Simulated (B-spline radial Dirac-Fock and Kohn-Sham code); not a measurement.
The computed values come from a radial B-spline solver: Dirac-Fock energy differences between relaxed states, corrected for Breit and QED terms. Electron correlation is not included.

Q: An atom or ion in its tabulated ground configuration has these computed binding energies (the last is its least bound level). Which is it?

```csv
level,binding energy (eV)
L2,23731.4
M3,6525.5
M4,5949.5
M5,5761.1
N4,2659.2
N5,2602.2
"N6,7",2295.7
```

A: Np⁴⁶⁺: Z = 93 with 47 electrons, [Kr] 4d10 4f1.

Q: An atom or ion in its tabulated ground configuration has these computed binding energies (the last is its least bound level). Which is it?

| level | binding energy (eV) |
| --- | --- |
| K | 4591.5 |
| L1 | 870.6 |
| L2,3 | 810.8 |

A: Ca¹³⁺: Z = 20 with 7 electrons, [He] 2s2 2p3. The hydrogen-like estimate √(E/Ry) = 18.4 for the K level lies 1.6 below Z; the outermost level, at 810.8 eV, points to the charge.

Q: An atom or ion in its tabulated ground configuration has these computed binding energies (the last is its least bound level). Which is it?

```
level  binding energy (eV)
    K              55802.6
   M3               1929.4
   M4               1574.9
   N1                618.7
   N3                493.2
   O1                203.7
 N6,7                178.7
```

A: Ho¹⁰⁺: Z = 67 with 57 electrons, [Kr] 4d10 4f9 5s2. The hydrogen-like estimate √(E/Ry) = 64.0 for the K level lies 3.0 below Z (screening lowers it, relativity raises it); the outermost level, at 178.7 eV, points to the charge.
